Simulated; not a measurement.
Reactions of CH9BOSi2, SMILES `CBO[SiH2][SiH3]`.

Computed with an electronic-structure code on PBE0-D4/def2-TZVP structures; ΔE is electronic, products minus reactants. CCSD(T)/CBS is the MP2 limit (def2-TZVPP, def2-QZVPP) plus CCSD(T) − MP2 in def2-TZVPP, frozen cores. This one scheme is used for every species. Functionals use def2-TZVPP. B3LYP here is the variant with VWN-RPA as its local correlation; programs differ in this. Elements past krypton have def2 core potentials. For W outer-core shells are correlated without core-valence functions, which leaves a few kJ/mol of doubt a bond. One conformer a species, not always the lowest.

| reaction | B3LYP-D4 (eV) | ωB97X-V (eV) | CCSD(T)/CBS(def2) (eV) |
| --- | --- | --- | --- |
| `CBO[SiH2][SiH3]` + `[NH]=[W](=[NH])([OH])[Cl]` → `[SiH3][SiH2]OBCl` + `[CH3][W](=[NH])(=[NH])[OH]` | 0.49 | 0.45 | 0.44 |
| `CBO[SiH2][SiH3]` + `C=C1CC1F` → `CBO[SiH2]F` + `C=C1CC1[SiH3]` | -2.53 | -2.52 | -2.70 |
| `CBO[SiH2][SiH3]` + `N[SiH2]C1O[SiH2]1` → `N[SiH2][SiH2][SiH3]` + `CBOC1O[SiH2]1` | 1.41 | 1.37 | 1.49 |
| `CBO[SiH2][SiH3]` + `BNC` → `BN(C)BC` + `O[SiH2][SiH3]` | 0.55 | 0.50 | 0.46 |
| `CBO[SiH2][SiH3]` + `C=C=C(C)F` → `C=C=C(F)BC` + `CO[SiH2][SiH3]` | 1.73 | 1.74 | 1.79 |
| `CBO[SiH2][SiH3]` + `NBO` → `CBN` + `OBO[SiH2][SiH3]` | -0.24 | -0.25 | -0.26 |
| `CBO[SiH2][SiH3]` + `BC#C` → `C#CBBC` + `O[SiH2][SiH3]` | 1.56 | 1.52 | 1.54 |
| `CBO[SiH2][SiH3]` + H₂ → `[SiH3][SiH3]` + `CBO` | 0.55 | 0.49 | 0.54 |
| `CBO[SiH2][SiH3]` + `[CH2]1[AlH][SiH2]1` → `[SiH3][SiH2][SiH]1[CH2][AlH]1` + `CBO` | 0.53 | 0.52 | 0.49 |
| `CBO[SiH2][SiH3]` + `OBF` → `FBO[SiH2][SiH3]` + `CBO` | -0.07 | -0.09 | -0.08 |

Largest T1 diagnostic: 0.020, for `[CH3][W](=[NH])(=[NH])[OH]`.

Wall-clock times of runs on species here (2 to 14 atoms): PBE0-D4/def2-TZVPP single point (28 runs), 0.05 to 7.5 s each on 2 to 4 threads; CCSD(T)/def2-TZVPP single point (28 runs), 0.1 s to 18 min each on 2 to 4 threads, plus one NVIDIA H100 GPU for one of the runs. They ran on various AMD EPYC, Arm Neoverse and Intel Xeon processors (where recorded). Some hosts and some GPUs were shared, so the times are rough. The program was a development build.
